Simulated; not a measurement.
A set of 12 reactions (redistribution), with CCSD(T)/CBS values in kJ/mol:

| reaction | ΔE |
| --- | --- |
| `B[SiH2]C(B)F` + `OC(F)[SiH3]` → `BC(F)[SiH2]F` + `BC(O)[SiH3]` | -225.8 |
| `Cl[SiH2][O][GeH3]` + `CSBCl` → `Cl[SiH2][O][GeH2][Cl]` + `BSC` | -2.1 |
| `O[SiH]([SiH3])[AlH][Cl]` + `[SiH3]N[SiH]1CO1` → `[Cl][AlH][SiH]1CO1` + `O[SiH]([SiH3])N[SiH3]` | 2.8 |
| `NB(N)S` + `[F][Mg][O][SiH3]` → `NB(S)O[SiH3]` + `[NH2][Mg][F]` | 66.3 |
| `NBC1BC1` + `C=C[SiH2]Cl` → `C=C[SiH2]BN` + `ClC1BC1` | 217.5 |
| `NB(F)[SeH]` + `[CH3][Nb]([OH])([OH])=[S]` → `NB(O)[SeH]` + `[CH3][Nb]([OH])([F])=[S]` | -2.0 |
| `O[SiH2][SiH]1CO1` + `[OH][Ga]([F])[Cl]` → `Cl[SiH2][SiH]1CO1` + `[OH][Ga]([OH])[F]` | 45.1 |
| `B[SiH2]C#N` + `C=N[SiH2]C` → `B[SiH2]N=C` + `C[SiH2]C#N` | 3.1 |
| `O[CH2][GeH3]` + `N=[C](O)[GeH2][NH2]` → `N=[C](O)[GeH3]` + `[NH2][GeH2][CH2]O` | -8.0 |
| `C[O][W](=[NH])(=[NH])[O]C` + `[OH][SnH]([Cl])[Cl]` → `C[O][W](=[NH])(=[NH])[OH]` + `C[O][SnH]([Cl])[Cl]` | 4.8 |
| `[SiH3]BCS[SiH3]` + `CN([SiH3])[SiH2]Cl` → `CN([SiH3])B[SiH3]` + `[SiH3]SC[SiH2]Cl` | -64.9 |
| `O[Si]([SiH3])([SiH3])Cl` + `C[NH][SnH3]` → `[SiH3][NH][SnH3]` + `C[Si](O)([SiH3])Cl` | -156.6 |

Isolated molecules relaxed with PBE0-D4/def2-TZVP; ΔE leaves out vibrations. CBS: MP2 limit from def2 TZ/QZ plus the TZ coupled-cluster correction, frozen cores. Functionals use def2-TZVPP. B3LYP here is the variant with VWN-RPA as its local correlation; programs differ in this. Elements past krypton have def2 core potentials. For Ga, Ge, Mg, Nb, Se, Sn, W outer-core shells are correlated without core-valence functions, which leaves a few kJ/mol of doubt a bond. Scalar relativity is left out up to krypton. One conformer a species, not always the lowest. Close contacts that the SMILES don't draw, and that count in the energies: F···B 1.87 Å in `B[SiH2]C(B)F`.

Q: Give the mean, mean absolute and largest difference (level minus CCSD(T)/CBS, kJ/mol) for: PBE-D4, r2SCAN-D4, B3LYP-D4, ωB97X-V, ωB97M-V, B2PLYP, B3LYP, HF/def2-TZVPP, MP2/def2-TZVPP, SCS-MP2/def2-TZVPP, CCSD/def2-TZVPP, HF/def2-QZVPP, SCS-MP2/def2-QZVPP, CCSD/CBS(def2). (Best estimate.)

A: Computed: 
```csv
level,mean,mean absolute,largest
PBE-D4,1.1,9.2,28.2
r2SCAN-D4,1.3,3.2,11.3
B3LYP-D4,0.1,3.6,8.9
ωB97X-V,1.2,3.5,13.3
ωB97M-V,0.3,2.6,8.4
B2PLYP,0.6,1.4,3.7
B3LYP,1.4,3.4,9.1
HF/def2-TZVPP,2.2,9.9,-25.1
MP2/def2-TZVPP,-0.4,3.2,-10.2
SCS-MP2/def2-TZVPP,-0.2,2.5,-7.4
CCSD/def2-TZVPP,0.5,1.6,-3.5
HF/def2-QZVPP,2.0,10.5,-28.3
SCS-MP2/def2-QZVPP,-0.3,3.3,-10.7
CCSD/CBS(def2),0.2,2.1,-6.6
```

The largest T1 diagnostic in the set is 0.023, for `[CH3][Nb]([OH])([F])=[S]` (customary mark 0.02).

CCSD(T)/CBS is a level of theory with its own doubt, and the functionals carry their triple-zeta basis error, so these figures describe this set and don't rank the functionals.

Wall times of runs on species here (5 to 15 atoms): PBE-D4/def2-TZVPP single point (48 runs), 1.1 to 16 s each on 2 to 4 threads, plus one NVIDIA H100 GPU for 2 of the runs; wB97X-V/def2-TZVPP single point (48 runs), 3.2 to 30 s each on 2 to 4 threads, plus one NVIDIA H100 GPU for 2 of the runs; wB97M-V/def2-TZVPP single point (48 runs), 4.6 to 68 s each on 2 to 4 threads, plus one NVIDIA H100 GPU for 2 of the runs; PBE0-D4/def2-TZVP vibrational analysis (33 runs), 15 s to 7.6 min each on 2 to 4 threads, plus one NVIDIA H100 GPU for 3 of the runs. They ran on various AMD EPYC, Arm Neoverse and Intel Xeon processors (where recorded). Some hosts and some GPUs were shared, and the program was a development build.
